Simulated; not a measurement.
Computed order of ionisation of tennessine. At each step one electron was removed from each of the four highest sub-shells of the ion before, moves of one valence electron (up to charge 6) and the configuration listed by NIST were tried, and the lowest configuration was kept. Method: scalar-relativistic Kohn-Sham, PBEsol, spin-polarised, spherical densities, finite nucleus; Fermi nuclear charge, rms radius of each element as measured or else 0.836 A^(1/3) + 0.57 fm; computed with a radial shooting solver on a logarithmic mesh with Libxc functionals. Open shells are filled with parallel spins first.

| species | lowest configuration found | margin to the next tried (eV) | IE (eV) |
|---|---|---|---|
| Ts | [Rn] 5f14 6d10 7s2 7p5 | 18.709 | 9.248 |
| Ts+ | [Rn] 5f14 6d10 7s2 7p4 | 19.657 | 16.328 |
| Ts2+ | [Rn] 5f14 6d10 7s2 7p3 | 20.809 | 26.442 |
| Ts3+ | [Rn] 5f14 6d10 7s2 7p2 | 19.513 | 35.006 |
| Ts4+ | [Rn] 5f14 6d10 7s2 7p1 | 21.107 | 43.794 |
| Ts5+ | [Rn] 5f14 6d10 7s2 | 22.993 | 77.920 |
| Ts6+ | [Rn] 5f14 6d10 7s1 | 10.535 | 91.115 |
| Ts7+ | [Rn] 5f14 6d10 | 11.089 | 116.94 |
| Ts8+ | [Rn] 5f14 6d9 | 75.196 | 133.50 |
| Ts9+ | [Rn] 5f14 6d8 | 76.544 | 150.43 |
| Ts10+ | [Rn] 5f14 6d7 | 77.946 | 167.67 |
| Ts11+ | [Rn] 5f14 6d6 | 79.408 | 185.16 |
| Ts12+ | [Rn] 5f14 6d5 | 80.932 | 208.48 |
| Ts13+ | [Rn] 5f14 6d4 | 76.883 | 227.21 |

Open shells are spherical and high-spin; term and fine-structure splittings are not resolved. Spin-orbit splitting is averaged out at the scalar-relativistic level.

Time and hardware: 15 timed runs behind this needed 0.45 to 5.6 s of wall time each (median 0.48 s), on one thread (processor not recorded).
